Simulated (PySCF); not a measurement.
This PySCF input asks for the NMR shieldings of SMILES C#[C][Ga]([F])[AsH]C(C)C, C$_{5}$H$_{9}$AsFGa; the geometry comes from GFN2-xTB.

```python
import basis_set_exchange as bse
import numpy as np
from pyscf import gto, dft
from pyscf.prop import nmr

atoms = """
C     4.654905    0.545347    2.133177
C     3.592069    0.424026    1.573075
Ga    1.850815    0.213298    0.624450
F     1.761624    1.493106   -0.630179
As   -0.041505   -1.333507    0.721651
C    -1.075080   -0.199345   -0.595975
C    -2.174082   -1.026957   -1.253579
C    -1.659328    1.004683    0.131457
H     5.584352    0.655087    2.621826
H     0.653699   -2.153785   -0.353776
H    -0.389945    0.159566   -1.373485
H    -1.751627   -1.888383   -1.773419
H    -2.723002   -0.424896   -1.977084
H    -2.878847   -1.388455   -0.502657
H    -0.856774    1.639193    0.522380
H    -2.265171    1.606295   -0.544998
H    -2.289101    0.686757    0.966149
"""
names = dict.fromkeys(["C", "Ga", "F", "As", "H"], "pcSseg-1")
basis = {el: gto.basis.parse(bse.get_basis(n, elements=[el], fmt="nwchem")) for el, n in names.items()}
mol = gto.M(atom=atoms, basis=basis, charge=0, verbose=0)
mf = dft.RKS(mol, xc="PBE0")
mf.grids.level = 2
mf.grids.alignment = dft.numint.BLKSIZE   # the property module wants whole blocks of grid points
mf.conv_tol = 1e-9
mf.kernel()

calc = nmr.RKS(mf)   # GIAO
C = mf.mo_coeff
Co = C[:, mf.mo_occ > 0]
resp = mf.gen_response(singlet=True, hermi=2)
def vind(x):   # induced exchange potential for any number of trial vectors
    d = np.einsum("pi,xij,qj->xpq", C, 2 * x.reshape(-1, C.shape[1], Co.shape[1]), Co, optimize=True)
    return np.einsum("xpq,pi,qj->xij", resp(d - d.transpose(0, 2, 1)), C, Co, optimize=True).ravel()
mo1, _ = nmr.rhf.solve_mo1(calc, with_cphf=vind)
sigma = calc.kernel(mo1)
for i, s in enumerate(sigma):   # ppm
    w = np.linalg.eigvalsh((s + s.T) / 2)
    print("%2d %-2s iso %8.1f  s11 %8.1f  s22 %8.1f  s33 %8.1f" % (i, mol.atom_pure_symbol(i), w.mean(), *w))
```

Problem. What are the results?

Solution. 
```
 0 C  iso     89.3  s11      3.0  s22      4.7  s33    260.0
 1 C  iso     89.6  s11    -11.0  s22     -8.5  s33    288.2
 2 Ga iso   1418.2  s11   1159.8  s22   1321.8  s33   1772.9
 3 F  iso    266.1  s11     66.1  s22    323.3  s33    409.0
 4 As iso   1681.0  s11   1453.4  s22   1604.7  s33   1984.7
 5 C  iso    158.6  s11    138.1  s22    168.4  s33    169.3
 6 C  iso    159.9  s11    141.9  s22    151.5  s33    186.4
 7 C  iso    158.4  s11    139.2  s22    151.2  s33    184.8
 8 H  iso     29.9  s11     24.4  s22     24.5  s33     40.8
 9 H  iso     28.5  s11     22.0  s22     24.5  s33     39.1
10 H  iso     28.3  s11     22.2  s22     29.6  s33     33.0
11 H  iso     30.3  s11     24.7  s22     28.8  s33     37.4
12 H  iso     30.2  s11     25.4  s22     27.0  s33     38.2
13 H  iso     30.5  s11     26.6  s22     28.7  s33     36.2
14 H  iso     30.3  s11     24.2  s22     31.3  s33     35.3
15 H  iso     30.2  s11     25.9  s22     26.7  s33     38.1
16 H  iso     30.5  s11     26.8  s22     28.7  s33     36.0
```

These numbers come from an equivalent density-fitted implementation of the same equations, which agrees with the script to about 0.01 ppm for H and up to a few tenths of a ppm for heavy atoms, so last digits may differ.

Relativistic effects, spin–orbit coupling among them, are left out; they matter for As, Ga and for the light atoms bonded to it.

Size and cost of the density-fitted run: 229 basis functions, 110 s wall time on 1 thread of an Arm Neoverse N1, shared host; peak memory 1 GiB.
